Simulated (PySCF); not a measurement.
Molecule: SMILES O(C)B(P)OC, C₂H₈BO₂P.

Numbering as in the mapped SMILES `[CH3:1][O:2][B:3]([PH2:4])[O:5][CH3:6]`. Hydrogens are named by the atom that carries them.

Spin–spin couplings on one PBE0-D3(BJ)/def2-SVP geometry, PySCF 2.14, gas phase, non-relativistic, equivalent pairs averaged (spin–dipole term only in couplings to heteroatoms); isotopes 31P, 1H, 13C, 11B, 17O; basis pcJ-1.

Task: How do the couplings (Hz) change with the functional? Times are CPU seconds on 1 thread of an Arm Neoverse V1, shared host.

Result: 
```tsv
functional	functions	1J(P4,H(P4))	1J(C1,H(C1))	1J(B3,P4)	1J(O2,B3)	2J(H(C1),H(C1))	2J(H(P4),H(P4))	2J(B3,H(P4))	core-s
HF	246	277.7	180.9	148.7	-25.5	-25.8	-21.8	-12.9	34
LDA	246	150.7	112.2	29.0	-1.7	-7.5	-6.4	-3.4	25
PBE	246	155.5	135.3	40.2	-3.0	-10.4	-9.5	-5.1	36
KT2	246	199.6	143.1	40.8	4.7	-14.5	-13.5	-5.8	36
PBE0	246	176.8	140.4	59.7	-7.6	-12.5	-11.1	-6.2	43
B97-2	246	209.7	134.7	81.5	-9.0	-10.6	-10.4	-5.7	42
```
